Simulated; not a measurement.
**Match the barriers**

Saddle point of C$_{2}$H$_{8}$SSi, singlet (C₂H₈SSi (C[SiH](C)S) → C₂H₆Si (C[Si]C) + H₂S (still joined by a long Si–S bond); bonds formed: S2–H3; bonds broken: Si1–H3; bonds weakened to dative contacts: Si1–S2), PBE0-D4/def2-TZVP structure:

```xyz
12
angstrom
Si -0.3822 -0.3414 0.7795
S 1.3121 -1.8323 -0.6349
H 0.5492 -1.9590 0.5934
C 0.6610 1.2402 0.6986
C -1.5608 -0.1530 -0.6940
H 2.3688 -1.4036 0.0743
H 0.0351 2.0547 1.0858
H 1.5459 1.1906 1.3361
H 0.9593 1.5039 -0.3192
H -2.3813 0.4976 -0.3663
H -1.0954 0.3070 -1.5689
H -2.0115 -1.1045 -0.9845
```

Computed with an electronic-structure code (basis: def2-TZVPP, with def2-QZVPP for the basis limit); correlated methods freeze the cores. B3LYP uses VWN-RPA correlation. Extrapolation: Hartree–Fock as exp(−7.88 √X), correlation as X^−2.97. Four methods, as single points on the PBE0-D4 structures, gave these electronic barriers from the start structure: 2.602, 2.837, 3.098, 3.514 eV.

Question: The methods were, in alphabetical order, B3LYP-D4, BLYP-D4, HF, MP2. Which gave which? (A judgement: the text doesn't fix the answer.)

Answer: Computed: BLYP-D4 2.602; B3LYP-D4 2.837; MP2 3.098; HF 3.514 eV. For comparison, CCSD(T) at an estimated basis limit (MP2 extrapolated from triple and quadruple zeta, plus CCSD(T) − MP2 in triple zeta) gives 3.024 eV.

T1 diagnostic: at most 0.014. The restricted Hartree–Fock reference is unstable towards an unrestricted one at one or more of these structures.

Losses and insertions of silylenes and their heavier kin drive the gas-phase chemistry of silicon and germanium vapour deposition.

For scale, one of the runs: CCSD(T)/def2-TZVPP, 258 basis functions, launched by `dft run in.yaml --threads 4 --pin off --events-out ev --progress --plain --max-ram 9574MiB`. Time: 38 s of wall clock on 4 CPU threads of an AMD EPYC 9R45; the host was shared. Peak host memory: 5.6 GiB.
